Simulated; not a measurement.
**Relative stability**

The two ends of one reaction step of CH3BF2O, closed shell (PBE0-D4/def2-TZVP).

A:

B1  (0.106, -1.234, -0.087)
H2  (1.225, -1.535, -0.397)
F3  (-0.924, -1.752, -0.776)
F4  (-0.141, -1.010, 1.230)
O5  (0.083, 0.474, -0.735)
C6  (-0.070, 1.401, 0.027)
H7  (-0.078, 2.426, -0.366)
H8  (-0.200, 1.231, 1.103)
(Å)

B:

B1  (-0.632, -1.163, -0.116)
H2  (1.250, 0.435, 0.512)
F3  (-1.674, -1.881, -0.494)
F4  (0.383, -1.799, 0.458)
O5  (-0.640, 0.158, -0.325)
C6  (0.437, 0.998, 0.050)
H7  (0.809, 1.506, -0.841)
H8  (0.068, 1.745, 0.755)
(Å)

Basis: def2-TZVPP; cores frozen in the correlated methods. B3LYP uses VWN-RPA correlation.

(1) Which structure is lower at CCSD(T), and by how much? (To be estimated.)

No T1 diagnostic of these runs exceeds 0.015.

Results:

(1) The calculation gives: B, by 2.091 eV (electronic energy, against the other). By their contacts, A is CH₃BF₂O ([CH2][O][BH]([F])[F]) and B is CH₃BF₂O ([CH3][O][B]([F])[F]).

All methods give the same order:

| method | E(B) − E(A) (eV) |
| --- | --- |
| SPW92 | -2.302 |
| PBE-D4 | -2.094 |
| BLYP-D4 | -1.990 |
| r2SCAN-D4 | -2.188 |
| B97M-V | -2.216 |
| PBE0-D4 | -2.241 |
| B3LYP-D4 | -2.127 |
| r2SCAN0-D4 | -2.294 |
| BHLYP-D4 | -2.252 |
| CAM-B3LYP-D4 | -2.192 |
| wB97X-V | -2.153 |
| wB97M-V | -2.141 |
| B2PLYP | -2.117 |
| PBE-QIDH | -2.270 |
| RPA on PBE | -1.985 |
| HF | -2.235 |
| MP2 | -2.148 |
| CCSD | -2.147 |
| CCSD(T) | -2.091 |

Labels in which every atom is bracketed show which atoms are joined, not bond orders.

For scale, one of the runs: CCSD(T)/def2-TZVPP, 197 basis functions (an equivalent command: `dft run in.yaml --threads 4`). The run took 62 s on 4 CPU threads (shared host), with 2.6 GiB of host memory at its peak.
